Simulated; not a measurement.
Minus the highest occupied eigenvalue as an estimate of the ionisation energy, Np to Np19+. The LB94 potential has the -1/r tail that LDA and GGA lack but no energy functional. Method: scalar-relativistic Kohn-Sham, LB94 model potential, spin-polarised, spherical densities, finite nucleus; open shells are filled with parallel spins first (spin-orbit coupling, left out, can overturn this in heavy ions); Fermi nuclear charge, rms radius 5.7436 fm; computed with a radial shooting solver on a logarithmic mesh with Libxc functionals.

species       configuration     HOMO  -e(HOMO) (eV)  <r> (bohr)  IE, NIST (eV)       kind
Np         [Rn] 5f4 6d1 7s2    6d up          6.258        2.92          6.266       exp.
Np+        [Rn] 5f4 6d1 7s1    6d up         12.771        2.74           11.5  semi-emp.
Np2+               [Rn] 5f5    5f up         21.743        1.41           19.7  semi-emp.
Np3+               [Rn] 5f4    5f up         35.169        1.32           33.8  semi-emp.
Np4+               [Rn] 5f3    5f up         50.011        1.26             48     theory
Np5+               [Rn] 5f2    5f up         66.056        1.20             65     theory
Np6+               [Rn] 5f1    5f up         83.165        1.16             92     theory
Np7+           [Hg] 5f1 6p5    5f up         98.656        1.14            107     theory
Np8+           [Hg] 5f1 6p4    5f up         114.70        1.12            121     theory
Np9+           [Hg] 5f1 6p3    5f up         131.33        1.10            136     theory
Np10+          [Hg] 5f1 6p2    5f up         148.36        1.08            151     theory
Np11+              [Hg] 6p2    6p up         172.80        1.46            179     theory
Np12+              [Hg] 6p1    6p up         188.98        1.43            196     theory
Np13+                  [Hg]       6s         243.39        1.25            233     theory
Np14+    [Xe] 4f14 5d10 6s1    6s up         262.33        1.24            252     theory
Np15+        [Xe] 4f14 5d10       5d         361.45       0.821            355     theory
Np16+         [Xe] 4f14 5d9  5d down         388.59       0.812            382     theory
Np17+         [Xe] 4f14 5d8  5d down         416.23       0.802            408     theory
Np18+         [Xe] 4f14 5d7  5d down         444.38       0.792            438     theory
Np19+         [Xe] 4f14 5d6  5d down         473.08       0.783            466     theory

Reference values: NIST Atomic Spectra Database (exp. = measured, semi-emp. = semi-empirical, theory = theoretical value adopted there). Open shells are spherical and high-spin; term and fine-structure splittings are not resolved. Spin-orbit splitting is averaged out at the scalar-relativistic level.

Time and hardware: 20 timed runs behind this needed 0.53 to 6.9 s of wall time each (median 0.64 s), on one thread (processor not recorded).
